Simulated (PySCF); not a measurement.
Species: C6H2NO3 (charge -1).
Bonds: N1–C2 (triple), C2–C3, C3–C4 (aromatic), C4–C5 (aromatic), C5–C6 (aromatic), C6–C7, C7–O8 (double), C7–O9, C6–O10 (aromatic), C3–O10 (aromatic). Hydrogens: H11 on C4; H12 on C5.

Method: TDDFT wB97X-D/def2-SVPD, vertical, gas phase, core orbitals frozen in the response in PySCF. Geometry: GFN2-xTB; no solvent, vibrations or thermal averaging. Torsions of this conformer, `[N:1]#[C:2][c:3]1[cH:4][cH:5][c:6]([C:7](=[O:8])[O-:9])[o:10]1`: C5–C6–C7–O8 180°.

```tsv
state	E (eV)	λ (nm)	f	|μ| (D)	symmetry	main configurations (H = HOMO, L = LUMO)
S1	4.18	296.3	0.0000	0.03	–	H→L (72%), H→L+3 (13%), H-1→L (12%)
S2	4.34	285.6	0.0000	0.05	–	H-1→L (73%), H-1→L+3 (12%), H→L (10%)
S3	4.97	249.7	0.125	2.58	A′	H-2→L (87%)
S4	5.06	244.9	0.345	4.24	A′	H-3→L (89%)
S5	5.48	226.1	0.0000	0.01	–	H-3→L+1 (58%), H-3→L+2 (32%)
S6	6.21	199.7	0.0003	0.12	–	H→L+3 (70%), H→L (15%)
S7	6.26	198.1	0.0000	0.03	–	H-1→L+3 (75%), H-1→L (13%)
S8	6.39	194.1	0.0014	0.24	–	H-3→L+2 (46%), H-3→L+1 (27%)
```

Triplets, Tamm–Dancoff:

| state | E (eV) | λ (nm) | main configurations (H = HOMO, L = LUMO) |
| --- | --- | --- | --- |
| T1 | 3.27 | 379.6 | H-3→L (91%) |
| T2 | 3.93 | 315.3 | H-1→L (52%), H→L (27%), H-1→L+3 (12%) |
| T3 | 4.13 | 300.4 | H→L (50%), H-1→L (27%), H→L+3 (12%) |

The lowest singlet lies at 4.18 eV (296 nm, ultraviolet) and is dark (f under 0.0005); its leading configuration is HOMO→LUMO (72%). The most intense listed level is S4 at 5.06 eV (245 nm, f = 0.345), 0.88 eV above S1. Löwdin shares by element: HOMO oxygen 87% or more, carbon 7% or more; LUMO carbon 45% or more, nitrogen 16% (atoms not listed hold the other 39%). The oscillator strengths of these states sum to 0.472; summed over the whole spectrum of an exact calculation they would give the number of electrons, 70 (Thomas–Reiche–Kuhn). The listed states span 2.20 eV, and the widest gap between neighbours is 0.72 eV (S5 to S6). Of the 8 states listed, 2 reach f = 0.01 and 5 stay under 0.0005. No detachment energy is given for this anion; states above it aren't bound, and a finite basis only mimics them. Symmetry labels in Cs follow from the direction of the transition dipole and are given only for states with f of 0.002 or more. Singlets were solved by full linear response, triplets in the Tamm–Dancoff approximation.

The TDDFT wB97X-D/def2-SVPD run behind this (12 atoms in its input) took 42 s (wall time) on one thread of Intel Xeon 6975P-C, with a peak memory of 0.92 GiB. The host was shared, so the time is rough.
